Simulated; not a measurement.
## ThO2(N2)5 in a box, plane waves

DFT PBE, spin-orbit coupling, plane waves, PAW, molecule in a box. The geometry was relaxed with Gaussian bases (BP86; Th Stuttgart RSC 1997 with ECP60, O def2-SVP, N def2-SVP).

```yaml
crystal:
  lattice:
    - [16.19, 0.0, 0.0]
    - [0.0, 16.5, 0.0]
    - [0.0, 0.0, 12.8]
  atoms:
    - { symbol: Th, position: [0.47960222, 0.49838545, 0.49998281] }
    - { symbol: O, position: [0.46406918, 0.51414182, 0.64840312] }
    - { symbol: O, position: [0.46406918, 0.51414182, 0.3515625] }
    - { symbol: "N", position: [0.65344225, 0.49646, 0.49998281] }
    - { symbol: "N", position: [0.72235763, 0.49583576, 0.49998281] }
    - { symbol: "N", position: [0.53701668, 0.66260667, 0.49998281] }
    - { symbol: "N", position: [0.55619704, 0.7273903, 0.49998281] }
    - { symbol: "N", position: [0.33331563, 0.59885333, 0.49998281] }
    - { symbol: "N", position: [0.27794935, 0.63882909, 0.49998281] }
    - { symbol: "N", position: [0.33869734, 0.39510364, 0.49998281] }
    - { symbol: "N", position: [0.2816887, 0.35733333, 0.49998281] }
    - { symbol: "N", position: [0.53319024, 0.33682364, 0.49998281] }
    - { symbol: "N", position: [0.55528721, 0.27272727, 0.49998281] }
basis:
  ecutwfc: 420
  ecutrho_ratio: 4
kpoints:
  mp_grid: { grid: [1, 1, 1] }
hamiltonian:
  xc: pbe
scf:
  occupations: { method: gaussian, width: 0.01 }
output:
  forces: true
  eigenvalues: true
  populations: true
  hubbard: { sites: [{ species: Th, l: f }] }
  write_density: true
  write_potential: true
  elf: true
  volumetric_format: npy
magnetization:
  noncollinear: true
  spin_orbit: true
```

Command:
```sh
dft run input.yaml --threads 4 --pin off --max-ram 8192MiB --backend cpu --events-out ev --progress --plain --runs-dir out
```
It took 64 s on 4 threads of Arm Neoverse V1, on a shared host, peak memory 5.7 GiB.

Task: How does the SCF go?

Result: 
```
SCF iter   1: F=—  HF=-18294.719307 eV  |F-HF|=—  |Δ(HF+E_count)|=         —  Δρ=3.27e-2
preconditioner: auto → Resta (q_TF=auto, 1.440 Å⁻¹)  ε∞=1.2  [insulator: Δε(μ)=5.535 eV  Ē_g=10.162 eV  σ=0.010 eV  W_gap=1.00  n_
spin=Noncollinear: Resta preconditioning applied to the charge; magnetization (m_x, m_y, m_z) channels mix plain (no charge-respon
SCF iter   2: F=—  HF=-18285.069766 eV  |F-HF|=—  |Δ(HF+E_count)|=    9.65e0  Δρ=1.67e-2
SCF iter   3: F=—  HF=-18283.362215 eV  |F-HF|=—  |Δ(HF+E_count)|=    1.71e0  Δρ=9.46e-3
...
SCF iter  10: F=—  HF=-18282.788998 eV  |F-HF|=—  |Δ(HF+E_count)|=   3.22e-5  Δρ=4.10e-5
SCF iter  11: F=—  HF=-18282.788904 eV  |F-HF|=—  |Δ(HF+E_count)|=   9.37e-5  Δρ=1.24e-5
SCF iter  12: F=—  HF=-18282.788903 eV  |F-HF|=—  |Δ(HF+E_count)|=   1.34e-6  Δρ=3.90e-6
SCF iter  13: F=—  HF=-18282.788903 eV  |F-HF|=—  |Δ(HF+E_count)|=   4.57e-8  Δρ=2.15e-6
SCF iter  14: F=-18282.788903 eV  HF=-18282.788903 eV  |F-HF|=3.07e-9  |Δ(HF+E_count)|=   2.28e-8  Δρ=5.65e-7
```

Task: Which levels lie next to the highest filled one (eV, counted from it)?

Result: Filled: -2.10, -2.10, -1.95, -1.95, -1.42, -1.42, -1.21, -1.21, 0.00, 0.00. Empty: 0.77, 0.77, 0.99, 0.99, 1.36, 1.36, 1.37, 1.37.

Task: How is the f shell of Th1 filled?

Result: Natural occupations, full = 1; spinor: 0.01, 0.01, 0.01, 0.01, 0.01, 0.01, 0.01, 0.01, 0.13, 0.13, 0.14, 0.14, 0.29, 0.29; in all 1.19 e. Spin moment (0.00, 0.00, 0.00) μB, orbital moment (0.00, 0.00, 0.00) μB.

Task: What forces are left at this geometry, relaxed with Gaussian bases (eV/Å)?

Result: 
```
Th   0.00  0.00  0.00
O    0.00  0.01 -0.25
O    0.00  0.01  0.25
N    1.36 -0.02  0.00
N   -1.32  0.01  0.00
N    0.41  1.37  0.00
N   -0.39 -1.34  0.00
N   -1.17  0.86  0.00
N    1.14 -0.84  0.00
N   -1.18 -0.80  0.00
N    1.15  0.77  0.00
N    0.44 -1.27  0.00
N   -0.42  1.23  0.00
```

The forces come from the other functional as well as from the basis.

No frequency check is given that shows the relaxed geometry to be a minimum, and it was reached by following one of several unstable modes of a saddle point. No other spin state of this charge was computed.
